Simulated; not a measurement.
Reactions of CH4AlN (`N=[CH][AlH2]`).

Isolated molecules relaxed with PBE0-D4/def2-TZVP; ΔE leaves out vibrations. CCSD(T)/CBS adds triple-zeta CCSD(T) − MP2 to the extrapolated MP2 energy (def2 sets, frozen cores). This one scheme is used for every species. Double bonds are as drawn, so ΔE can hold a change between cis and trans. def2 core potentials past Kr. For Ga, Te outer-core shells are correlated without core-valence functions, which leaves a few kJ/mol of doubt a bond. Scalar relativity is left out up to krypton. One conformer a species, not always the lowest.

| reaction | MP2/CBS(def2) (kcal/mol) |
| --- | --- |
| `N=[CH][AlH2]` + `O/C=C(/O)CF` → `O/C=C(/O)[CH2][AlH2]` + `N=CF` | -21.8 |
| `N=[CH][AlH2]` + `OC[SiH](F)CF` → `FC[SiH](F)[AlH2]` + `N=CCO` | -2.0 |
| `N=[CH][AlH2]` + `C=C=C([SiH3])[SiH3]` → `C=C=[C]([AlH2])[SiH3]` + `N=C[SiH3]` | -5.4 |
| `N=[CH][AlH2]` + `CB(F)[SiH3]` → `CB(F)[SiH2][AlH2]` + `C=N` | -5.2 |
| `N=[CH][AlH2]` + `[OH][Ga]([OH])[Cl]` → `N=[CH][AlH][OH]` + `[OH][GaH][Cl]` | -24.2 |
| `N=[CH][AlH2]` + `OCF` → `N=COCF` + `[AlH3]` | 6.0 |
| `N=[CH][AlH2]` + `CCS` → `[CH3][AlH][CH]=N` + CH₃SH | -10.6 |
| `N=[CH][AlH2]` + `OC[SiH2][SiH3]` → `[AlH2][O]C[SiH2][SiH3]` + `C=N` | -37.8 |
| `N=[CH][AlH2]` + `CCC[TeH]` → `[AlH2][CH2]C[TeH]` + `CC=N` | -6.0 |
| `N=[CH][AlH2]` + `NC[SiH2]N` → `NC[SiH2][NH][AlH2]` + `C=N` | -29.1 |

Give the CCSD(T)/CBS values in the same order. (Best estimate.)

The program gave: -18.5, -2.9, -5.0, -6.3, -23.8, 6.0, -10.4, -36.8, -5.3, -28.5 kcal/mol.

Largest T1 diagnostic: 0.014, for `CB(F)[SiH2][AlH2]`.

Wall times of runs on species here (4 to 14 atoms): PBE0-D4/def2-TZVP relaxation (29 runs), 1.1 s to 3.1 min each; PBE0-D4/def2-TZVP vibrational analysis (22 runs), 6 s to 4.3 min each. They ran on 2 to 4 threads of various AMD EPYC, Arm Neoverse and Intel Xeon processors (where recorded). Some hosts were shared, and the program was a development build.
